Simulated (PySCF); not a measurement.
Al₂Cl₂F₄, singlet, at a GFN2-xTB geometry (such geometries of metal compounds can be far from the true shape), with bond 4-1 at 1.3 times its length. Base run: PySCF with TPSS/STO-3G.

Input for PySCF:
```python
from pyscf import gto, scf, dft

mol = gto.M(
    atom='''
Al    1.45964656   -0.00886966    0.00954025
Al   -1.45964656    0.00886966   -0.00954025
Cl    0.00973733    1.60173173   -0.00065421
F     2.46346307   -0.01420448    1.88895532
F     2.25063673   -0.01426459   -1.42594686
Cl   -0.00973733   -1.60173173    0.00065421
F    -2.25063673    0.01426459    1.42594686
F    -2.23181311    0.01297337   -1.45524415
''',
    basis='sto-3g',
    verbose=4,
)

mf = dft.RKS(mol)
mf.xc = 'tpss'
mf.kernel()
```

The base run was repeated with changes; each row names its change, and settings that it needs were set with it.

```csv
change,ΔE vs base (µEh),SCF cycles,outcome
base,0.0,13,converged
init_guess = vsap,0.0,11,converged
level_shift = 1.0 (with mf.max_cycle = 100),0.0,47,converged
damp = 0.5; diis_start_cycle = 5,0.0,16,converged
conv_tol = 1e-12,0.0,16,converged
level_shift = 0.3 (with mf.max_cycle = 100),0.0,22,converged
level_shift = 0.5 (with mf.max_cycle = 100),0.0,23,converged
DIIS = ADIIS,0.0,25,converged
diis = off; damp = 0.6 (with mf.diis_start_cycle = 200; with mf.max_cycle = 150),0.0,17,converged
DIIS = EDIIS,-,50,not converged
init_guess = 1e,0.0,17,converged
diis_space = 20,0.0,13,converged
diis_space = 12,0.0,13,converged
```
